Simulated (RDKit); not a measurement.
Input file for RDKit: UFF on FH2NSi (SMILES N[Si]F), a point of a torsion scan.

```python
from rdkit import Chem
from rdkit.Chem import AllChem, rdDetermineBonds

blocks = [
'''5

N    -0.56928352   -0.03917555   -0.01855687
Si    0.97213785   -0.53101338    0.53201437
F     0.56851008   -2.11151740    0.77662126
H    -0.92637153    0.89128597    0.11204486
H    -1.32169391   -0.70661930   -0.13996709
''',
]
mol = None
for b in blocks:
    f = Chem.MolFromXYZBlock(b)
    rdDetermineBonds.DetermineBonds(f, charge=0)
    mol = f if mol is None else Chem.CombineMols(mol, f)
Chem.SanitizeMol(mol)
print(Chem.MolToSmiles(Chem.RemoveHs(mol)))
ff = AllChem.UFFGetMoleculeForceField(mol, vdwThresh=100.0, ignoreInterfragInteractions=False)
e = ff.CalcEnergy()
print(f'UFF energy {e:.6f} kcal/mol')
```

Program output:

```
UFFTYPER: Warning: hybridization set to SP3 for atom 1
UFFTYPER: Unrecognized charge state for atom: 1
[NH2+]=[Si-]F
UFF energy 26.932465 kcal/mol
```

The run finished, but RDKit assigned the bonds as the zwitterion [NH2+]=[Si-]F rather than N[Si]F. UFF has no parameters for this charge state of silicon (atom 1) and treated the atom as sp3, so the energy can't be trusted.

Cost: very roughly 0.020 core-seconds.
